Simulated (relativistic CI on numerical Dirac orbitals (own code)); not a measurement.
**One change at a time: Ds31+**

Base calculation: Dirac-Coulomb-Breit CI, orbitals from a KLI potential per configuration, model QED, unscaled Slater integrals.

CI space (outside the closed core [Kr] 4d10 4f14): 5s2 5p6 5d10 5f, 5s2 5p6 5d10 6s, 5s2 5p6 5d10 6p, 5s2 5p6 5d10 5g, 5s2 5p6 5d9 5f2, 5s2 5p6 5d9 5f 6s, 5s2 5p6 5d10 6d, 5s2 5p6 5d9 5f 5g, 5s2 5p5 5d10 5f2, 5s2 5p6 5d10 7s, 5s2 5p6 5d10 6f, 5s2 5p6 5d9 5f 6p, 5s2 5p6 5d10 7p, 5s2 5p5 5d10 5f 5g, 5s2 5p6 5d10 6g, 5s 5p6 5d10 5f2, 5s2 5p6 5d10 7d, 5s2 5p5 5d10 5f 6s, 5s2 5p6 5d10 8s, 5s2 5p6 5d10 8p. Double excitations out of closed p, d and f shells are left out; levels of such configurations are missing from the list, as are those of other unlisted configurations, and high levels can miss mixing partners.

The lowest level and the first level of each name with at least 55 % of one term (blank where a level has no safe partner in the second run):

| Level | Base (cm⁻¹) | Shift (cm⁻¹) |
| --- | --- | --- |
| 5s2 5p6 5d10 5f 2F°_5/2 | 0 | 0 |
| 5s2 5p6 5d10 5f 2F°_7/2 | 63449 | -91 |
| 5s2 5p6 5d10 6s 2S_1/2 | 159740 | +1782 |
| 5s2 5p6 5d10 6p 2P°_1/2 | 561740 | -2026 |
| 5s2 5p6 5d10 6p 2P°_3/2 | 1201702 | -2253 |
| 5s2 5p6 5d9 5f2 4F_3/2 | 1520295 | -12214 |
| 5s2 5p6 5d9 5f2 4P_1/2 | 1583290 | -11715 |
| 5s2 5p6 5d9 5f2 4K_15/2 | 1597831 | -9575 |
| 5s2 5p6 5d9 5f2 2L_17/2 | 1616665 | -9114 |
| 5s2 5p6 5d9 5f2 2D_3/2 | 1627075 | -11935 |
| 5s2 5p6 5d9 5f2 4K_17/2 | 1661722 | -9125 |
| 5s2 5p6 5d9 5f 6s 4P°_1/2 | 1678879 | -12871 |
| 5s2 5p6 5d9 5f 6s 4P°_3/2 | 1699062 | -12858 |
| 5s2 5p6 5d9 5f2 2K_15/2 | 1701540 | -10780 |

At this charge transitions that keep the count of f electrons are usually good to a few per cent. Terms inside the open d or f shell come out 10 to 20 % too wide with unscaled integrals. Levels that differ in their count of f electrons can be misplaced by several ten thousand cm⁻¹, since the correlation energy of f electrons is missing or only estimated; rates across such gaps can be off by orders of magnitude.

Q: One thing was changed in a second run, which moved the levels as shown. Which?
A. one mean potential for all configurations
B. QED terms removed
C. valence Slater integrals scaled by 0.9
D. configuration mixing switched off
E. Breit term removed

A: D. Configuration mixing switched off. Without mixing, levels that were pushed by configurations of the same parity and J return to their single-configuration places.

LS names give the leading component of a level, which can be under half, so a name can repeat, a term be missing and a line seem to break the LS rules.

Cost: two timed runs behind this took 2.5 s of wall time each, on one thread of Arm Neoverse V1. The hosts were shared with other jobs, which can slow a run.
